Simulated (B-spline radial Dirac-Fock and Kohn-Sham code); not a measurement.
**X-ray form factors of rutherfordium in several charge states**

Model: relativistic Hartree-Fock (Dirac-Fock) wave functions, averaged over the configuration. Program: an atomic code on a B-spline grid.

Configurations: Rf³⁵⁺ [Xe] 4f14 5d1; Rf⁵⁸⁺ [Kr] 4d10; Rf⁶²⁺ [Kr] 4d6; Rf⁶³⁺ [Kr] 4d5. The first column is f₀ of Rf³⁵⁺, the others are differences from it.

```
s (Å⁻¹)   Rf³⁵⁺  Δ Rf⁵⁸⁺  Δ Rf⁶²⁺  Δ Rf⁶³⁺
      0  69.000  -23.000  -27.000  -28.000
   0.05  68.886  -22.919  -26.912  -27.910
    0.1  68.547  -22.676  -26.649  -27.643
   0.15  67.989  -22.278  -26.218  -27.204
    0.2  67.221  -21.734  -25.628  -26.602
   0.25  66.259  -21.056  -24.891  -25.852
    0.3  65.118  -20.258  -24.024  -24.967
   0.35  63.819  -19.360  -23.043  -23.967
    0.4  62.381  -18.378  -21.968  -22.870
   0.45  60.828  -17.332  -20.820  -21.697
    0.5  59.182  -16.242  -19.618  -20.469
    0.6  55.700  -14.005  -17.134  -17.925
    0.7  52.102  -11.804  -14.661  -15.387
    0.8  48.531   -9.749  -12.317  -12.973
    0.9  45.091   -7.915  -10.185  -10.768
      1  41.855   -6.340   -8.311   -8.820
    1.1  38.859   -5.031   -6.709   -7.146
    1.2  36.117   -3.971   -5.369   -5.736
    1.4  31.357   -2.467   -3.362   -3.605
    1.6  27.434   -1.529   -2.022   -2.162
```

Values without a named source are computed, but for edge energies of neutral atoms, which are taken from tables.
